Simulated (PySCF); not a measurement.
Compound: C₆H₉FO₂.
Cartesian coordinates in Å at the GFN2-xTB level; atoms count from 1:
```
atom  x, y, z in Å
C1     2.450   -0.296   -0.200
C2     1.282   -0.270   -0.810
C3    -0.043    0.012   -0.141
C4    -0.017    1.308    0.669
C5    -0.450   -1.181    0.750
F6     0.491   -1.393    1.719
O7    -0.990    0.111   -1.236
C8    -2.275    0.300   -1.025
O9    -2.856    0.388    0.016
H10    3.353   -0.526   -0.739
H11    2.557   -0.113    0.855
H12    1.195   -0.473   -1.868
H13   -1.003    1.516    1.078
H14    0.689    1.205    1.487
H15    0.291    2.134    0.033
H16   -1.399   -0.985    1.258
H17   -0.514   -2.097    0.152
H18   -2.771    0.366   -2.010
```

Jobs on this species (18 atoms, 70 electrons) with PySCF (density fitting). Hardware of each: one thread, AMD EPYC 7B13 (x86_64) (shared host). Times come from a shared host and carry two figures at best. Peak memory is the resident size of the whole Python process, interpreter and libraries included.

Problem. Rank these jobs by wall time, shortest first.
A. PBE0/MINI, level shift 0.2 Eh, fitting basis def2-universal-jkfit; shieldings, charges and field gradients; 54 basis functions
B. PBE0/def2-SVPD; 6 singlets by full TDDFT, 2 Tamm–Dancoff triplets, polarisability; 261 basis functions
C. PBE0/cc-pVDZ; 6 singlets by full TDDFT, 5 Tamm–Dancoff triplets, polarisability; 171 basis functions

Solution. A (6.5 s), C (28 s), B (47 s).

All jobs:

| level and settings | work | basis functions | SCF cycles | wall time | peak memory |
| --- | --- | --- | --- | --- | --- |
| PBE0/MINI, level shift 0.2 Eh, fitting basis def2-universal-jkfit | shieldings, charges and field gradients | 54 | 11 | 6.5 s | 0.50 GiB |
| PBE0/cc-pVDZ | 6 singlets by full TDDFT, 5 Tamm–Dancoff triplets, polarisability | 171 | 14 | 28 s | 0.84 GiB |
| PBE0/pcSseg-1 | shieldings, charges and field gradients | 198 | 14 | 29 s | 0.87 GiB |
| PBE0/def2-SVPD | 6 singlets by full TDDFT, 2 Tamm–Dancoff triplets, polarisability | 261 | 14 | 47 s | 1.1 GiB |

Problem. What do all jobs in the table cost together?

Solution. About 1.8 min; the longest takes about 43 % of that, and about 7.2 times as long as the shortest.
